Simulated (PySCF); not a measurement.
C10H10Co, neutral, multiplicity 2. Atoms are numbered in the order given.

```xyz
21

Co     0.0000     0.0000     0.0000
C      1.7210    -0.9656    -0.7206
C      1.7561     0.3711    -1.1622
C      1.6874     1.2004     0.0000
C      1.7561     0.3711     1.1622
C      1.7210    -0.9656     0.7206
H      1.7046    -1.8526    -1.3524
H      1.7412     0.7126    -2.1956
H      1.6610     2.2897     0.0000
H      1.7412     0.7126     2.1956
H      1.7046    -1.8526     1.3524
C     -1.7210     0.9656    -0.7206
C     -1.7561    -0.3711    -1.1622
C     -1.6874    -1.2004     0.0000
C     -1.7561    -0.3711     1.1622
C     -1.7210     0.9656     0.7206
H     -1.7046     1.8526    -1.3524
H     -1.7412    -0.7126    -2.1956
H     -1.6610    -2.2897     0.0000
H     -1.7412    -0.7126     2.1956
H     -1.7046     1.8526     1.3524
```
Charge 0, spin multiplicity 2.

Geometry: PBE0-D3(BJ)/def2-SVP. The geometry has at least one imaginary mode, so it is a saddle point at that level. The multiplicity is an assumed one; no other spin state was optimised. The isomer is the one that the SMILES or the coordinates give; other isomers of the formula were not compared.

All values below come from PBE/def2-SVP (PySCF).

ESP charges are fitted to the potential on shells at 1.4 to 2.0 van der Waals radii. Atomic charges (e):

```
atom  meta-Löwdin  ESP fit  Löwdin  Mulliken spin
----  -----------  -------  ------  -------------
Co1          0.82    -0.07    0.07           0.77
C2          -0.19    -0.09   -0.03           0.00
C3          -0.21    -0.19   -0.05           0.08
C4          -0.19    -0.05   -0.02          -0.04
C5          -0.21    -0.19   -0.05           0.08
C6          -0.19    -0.09   -0.03           0.00
H7           0.12     0.12    0.03           0.00
H8           0.12     0.14    0.03           0.00
H9           0.12     0.12    0.03           0.00
H10          0.12     0.14    0.03           0.00
H11          0.12     0.12    0.03           0.00
C12         -0.19    -0.09   -0.03           0.00
C13         -0.21    -0.19   -0.05           0.08
C14         -0.19    -0.05   -0.02          -0.04
C15         -0.21    -0.19   -0.05           0.08
C16         -0.19    -0.09   -0.03           0.00
H17          0.12     0.12    0.03           0.00
H18          0.12     0.14    0.03           0.00
H19          0.12     0.12    0.03           0.00
H20          0.12     0.14    0.03           0.00
H21          0.12     0.12    0.03           0.00
```
